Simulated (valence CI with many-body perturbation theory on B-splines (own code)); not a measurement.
## E1 line list for Th⁸³⁺

Level of theory: configuration interaction combined with many-body perturbation theory (CI+MBPT): five valence electrons over a frozen Dirac-Fock core [He], radial functions for each j: 9 s, 9 p, 8 d, 6 f, 3 g, 1 h, with the one-electron correlation potential Σ1 (screened to all orders), the two-electron term Σ2, the three-electron term Σ3, Breit, model QED; selected single and double excitations, second order for the rest (own B-spline code, finite nucleus).

The last digits are not significant, and no measured levels were compared; by estimate large intervals hold to a few tenths of a per cent, small ones and those within an open d or f shell to about a per cent. Among the levels kept, up to 1300 cm⁻¹ of a level comes from second order outside the variational space, and about a tenth of that is noise between levels of different J, which matters for small intervals.

Lines 151 to 200 of 256 in falling wavelength, among levels below 149690 × 10³ cm⁻¹, chosen from the strongest by gf and those to the six lowest levels. Wavelengths and rates use the calculated energies. Electric multipoles are in the length gauge, E1 and E2 with the static RPA response of the core. Weak lines are less certain than strong ones. Lines between different terms over intervals too small for the method are left out, as are lines whose strength nearly cancels. The highest levels of a list are the least certain.

Levels are named by their leading jj configuration (3d3/2^4 stands for four electrons in 3d with j = 3/2), which in mixed levels can hold well under half, so a name can repeat and another be missing. Letters in brackets count levels of one name in rising energy.

| λ vac (nm) | Upper | Lower | A (s⁻¹) | S (a.u.) with core polarisation | S without |
| --- | --- | --- | --- | --- | --- |
| 0.09158 | (2s 2p1/2^2 2p3/2 3p1/2) J=5/2 | (2s^2 2p1/2 2p3/2^2) J=5/2 | 1.95e+11 | 4.43e-07 | 4.42e-07 |
| 0.09157 | (2s 2p1/2^2 2p3/2 3p1/2) J=3/2 [a] | (2s^2 2p1/2 2p3/2^2) J=5/2 | 5.86e+10 | 8.88e-08 | 8.87e-08 |
| 0.09151 | (2s^2 2p1/2 2p3/2 3p3/2) J=1/2 [a] | (2s 2p1/2^2 2p3/2^2) J=1/2 | 7.67e+11 | 5.80e-07 | 5.80e-07 |
| 0.09147 | (2s^2 2p1/2 2p3/2 3p3/2) J=3/2 [a] | (2s 2p1/2^2 2p3/2^2) J=1/2 | 9.71e+10 | 1.47e-07 | 1.47e-07 |
| 0.09143 | (2s 2p1/2^2 2p3/2 3p1/2) J=5/2 | (2s^2 2p1/2 2p3/2^2) J=3/2 | 2.92e+10 | 6.62e-08 | 6.60e-08 |
| 0.09143 | (2s 2p1/2^2 2p3/2 3p1/2) J=3/2 [a] | (2s^2 2p1/2 2p3/2^2) J=3/2 | 1.24e+12 | 1.87e-06 | 1.87e-06 |
| 0.09131 | (2s 2p1/2^2 2p3/2 3p1/2) J=1/2 | (2s^2 2p1/2 2p3/2^2) J=1/2 | 1.06e+11 | 7.96e-08 | 7.96e-08 |
| 0.09130 | (2s 2p1/2^2 2p3/2 3p1/2) J=3/2 [b] | (2s^2 2p1/2 2p3/2^2) J=1/2 | 3.08e+11 | 4.62e-07 | 4.62e-07 |
| 0.09124 | (2s^2 2p1/2 2p3/2 3p3/2) J=3/2 [b] | (2s 2p1/2^2 2p3/2^2) J=1/2 | 1.36e+11 | 2.05e-07 | 2.05e-07 |
| 0.09097 | (2s^2 2p1/2 2p3/2 3p3/2) J=1/2 [b] | (2s 2p1/2^2 2p3/2^2) J=1/2 | 2.65e+11 | 1.97e-07 | 1.97e-07 |
| 0.09080 | (2s 2p1/2^2 2p3/2 3p1/2) J=3/2 [b] | (2s^2 2p1/2 2p3/2^2) J=5/2 | 5.55e+11 | 8.20e-07 | 8.19e-07 |
| 0.09066 | (2s 2p1/2^2 2p3/2 3p1/2) J=1/2 | (2s^2 2p1/2 2p3/2^2) J=3/2 | 2.18e+11 | 1.61e-07 | 1.60e-07 |
| 0.09066 | (2s 2p1/2^2 2p3/2 3p1/2) J=3/2 [b] | (2s^2 2p1/2 2p3/2^2) J=3/2 | 4.31e+11 | 6.34e-07 | 6.33e-07 |
| 0.09059 | (2s^2 2p1/2 2p3/2 3p3/2) J=5/2 [a] | (2s 2p1/2^2 2p3/2^2) J=5/2 | 6.34e+11 | 1.40e-06 | 1.40e-06 |
| 0.09053 | (2s^2 2p1/2 2p3/2 3p3/2) J=3/2 [a] | (2s 2p1/2^2 2p3/2^2) J=5/2 | 2.86e+11 | 4.20e-07 | 4.19e-07 |
| 0.09050 | (2s^2 2p1/2 2p3/2 3p3/2) J=7/2 | (2s 2p1/2^2 2p3/2^2) J=5/2 | 4.07e+10 | 1.19e-07 | 1.19e-07 |
| 0.09030 | (2s^2 2p1/2 2p3/2 3p3/2) J=3/2 [b] | (2s 2p1/2^2 2p3/2^2) J=5/2 | 7.53e+10 | 1.09e-07 | 1.09e-07 |
| 0.09024 | (2s^2 2p1/2 2p3/2 3p3/2) J=5/2 [b] | (2s 2p1/2^2 2p3/2^2) J=5/2 | 1.49e+11 | 3.25e-07 | 3.25e-07 |
| 0.08785 | (2s 2p1/2^2 2p3/2 3d3/2) J=3/2 [a] | (2s 2p1/2^2 2p3/2^2) J=1/2 | 2.18e+14 | 2.92e-04 | 2.92e-04 |
| 0.08780 | (2s 2p1/2^2 2p3/2 3d3/2) J=1/2 [a] | (2s 2p1/2^2 2p3/2^2) J=1/2 | 1.26e+14 | 8.44e-05 | 8.44e-05 |
| 0.08730 | (2s^2 2p1/2 2p3/2 3d3/2) J=3/2 [a] | (2s^2 2p1/2 2p3/2^2) J=1/2 | 1.31e+14 | 1.72e-04 | 1.72e-04 |
| 0.08724 | (2s^2 2p1/2 2p3/2 3d3/2) J=1/2 [a] | (2s^2 2p1/2 2p3/2^2) J=1/2 | 1.92e+14 | 1.26e-04 | 1.26e-04 |
| 0.08718 | (2s 2p1/2^2 2p3/2 3d3/2) J=3/2 [b] | (2s 2p1/2^2 2p3/2^2) J=3/2 | 2.79e+14 | 3.65e-04 | 3.65e-04 |
| 0.08717 | (2s 2p1/2^2 2p3/2 3d3/2) J=3/2 [b] | (2s 2p1/2^2 2p3/2^2) J=1/2 | 7.36e+13 | 9.62e-05 | 9.63e-05 |
| 0.08716 | (2s 2p1/2^2 2p3/2 3d3/2) J=5/2 [b] | (2s 2p1/2^2 2p3/2^2) J=3/2 | 9.12e+13 | 1.79e-04 | 1.79e-04 |
| 0.08708 | (2s 2p1/2^2 2p3/2 3d3/2) J=1/2 [b] | (2s 2p1/2^2 2p3/2^2) J=3/2 | 3.25e+14 | 2.12e-04 | 2.12e-04 |
| 0.08707 | (2s 2p1/2^2 2p3/2 3d3/2) J=1/2 [b] | (2s 2p1/2^2 2p3/2^2) J=1/2 | 2.94e+14 | 1.92e-04 | 1.92e-04 |
| 0.08705 | (2s^2 2p1/2 2p3/2 3d3/2) J=3/2 [b] | (2s^2 2p1/2 2p3/2^2) J=1/2 | 2.12e+14 | 2.76e-04 | 2.76e-04 |
| 0.08703 | (2s 2p1/2^2 2p3/2 3d3/2) J=5/2 [a] | (2s 2p1/2^2 2p3/2^2) J=5/2 | 3.07e+14 | 5.99e-04 | 5.99e-04 |
| 0.08698 | (2s 2p1/2^2 2p3/2 3d3/2) J=3/2 [a] | (2s 2p1/2^2 2p3/2^2) J=5/2 | 5.33e+14 | 6.93e-04 | 6.93e-04 |
| 0.08697 | (2s^2 2p1/2 2p3/2 3d3/2) J=1/2 [b] | (2s^2 2p1/2 2p3/2^2) J=1/2 | 1.44e+14 | 9.37e-05 | 9.37e-05 |
| 0.08697 | (2s 2p1/2^2 2p3/2 3d3/2) J=7/2 | (2s 2p1/2^2 2p3/2^2) J=5/2 | 1.10e+14 | 2.85e-04 | 2.85e-04 |
| 0.08692 | (2s^2 2p1/2^2 3d3/2) J=3/2 | (2s^2 2p1/2^2 2p3/2) J=3/2 | 5.78e+14 | 7.50e-04 | 7.50e-04 |
| 0.08685 | (2s^2 2p1/2 2p3/2 3d3/2) J=5/2 [a] | (2s^2 2p1/2 2p3/2^2) J=5/2 | 3.17e+14 | 6.15e-04 | 6.15e-04 |
| 0.08684 | (2s^2 2p1/2 2p3/2 3d3/2) J=3/2 [a] | (2s^2 2p1/2 2p3/2^2) J=5/2 | 9.59e+13 | 1.24e-04 | 1.24e-04 |
| 0.08674 | (2s^2 2p1/2 2p3/2 3d3/2) J=7/2 | (2s^2 2p1/2 2p3/2^2) J=5/2 | 1.29e+14 | 3.33e-04 | 3.33e-04 |
| 0.08671 | (2s^2 2p1/2 2p3/2 3d3/2) J=5/2 [a] | (2s^2 2p1/2 2p3/2^2) J=3/2 | 1.24e+12 | 2.39e-06 | 2.39e-06 |
| 0.08671 | (2s^2 2p1/2 2p3/2 3d3/2) J=3/2 [a] | (2s^2 2p1/2 2p3/2^2) J=3/2 | 3.75e+14 | 4.82e-04 | 4.83e-04 |
| 0.08665 | (2s^2 2p1/2 2p3/2 3d3/2) J=1/2 [a] | (2s^2 2p1/2 2p3/2^2) J=3/2 | 3.51e+14 | 2.26e-04 | 2.26e-04 |
| 0.08663 | (2s^2 2p1/2 2p3/2 3d3/2) J=5/2 [b] | (2s^2 2p1/2 2p3/2^2) J=5/2 | 4.65e+13 | 8.95e-05 | 8.96e-05 |
| 0.08660 | (2s^2 2p1/2 2p3/2 3d3/2) J=3/2 [b] | (2s^2 2p1/2 2p3/2^2) J=5/2 | 4.94e+14 | 6.33e-04 | 6.34e-04 |
| 0.08650 | (2s^2 2p1/2 2p3/2 3d3/2) J=5/2 [b] | (2s^2 2p1/2 2p3/2^2) J=3/2 | 1.37e+14 | 2.62e-04 | 2.62e-04 |
| 0.08647 | (2s^2 2p1/2 2p3/2 3d3/2) J=3/2 [b] | (2s^2 2p1/2 2p3/2^2) J=3/2 | 2.39e+13 | 3.05e-05 | 3.06e-05 |
| 0.08639 | (2s^2 2p1/2 2p3/2 3d3/2) J=1/2 [b] | (2s^2 2p1/2 2p3/2^2) J=3/2 | 2.81e+14 | 1.79e-04 | 1.79e-04 |
| 0.08631 | (2s 2p1/2^2 2p3/2 3d3/2) J=3/2 [b] | (2s 2p1/2^2 2p3/2^2) J=5/2 | 1.04e+14 | 1.32e-04 | 1.32e-04 |
| 0.08629 | (2s 2p1/2^2 2p3/2 3d3/2) J=5/2 [b] | (2s 2p1/2^2 2p3/2^2) J=5/2 | 1.04e+14 | 1.98e-04 | 1.98e-04 |
| 0.08626 | (2s 2p1/2^2 2p3/2 3d5/2) J=5/2 | (2s 2p1/2^2 2p3/2^2) J=3/2 | 4.06e+14 | 7.72e-04 | 7.73e-04 |
| 0.08615 | (2s 2p1/2^2 2p3/2 3d5/2) J=3/2 | (2s 2p1/2^2 2p3/2^2) J=3/2 | 1.29e+15 | 1.63e-03 | 1.63e-03 |
| 0.08615 | (2s 2p1/2^2 2p3/2 3d5/2) J=3/2 | (2s 2p1/2^2 2p3/2^2) J=1/2 | 1.17e+15 | 1.48e-03 | 1.48e-03 |
| 0.08572 | (2s^2 2p1/2 2p3/2 3d5/2) J=3/2 [a] | (2s^2 2p1/2 2p3/2^2) J=1/2 | 9.17e+13 | 1.14e-04 | 1.14e-04 |

Cost: the calculation behind this took 2.7 min on one thread of Arm Neoverse V1. The host was shared, so the time is rough.
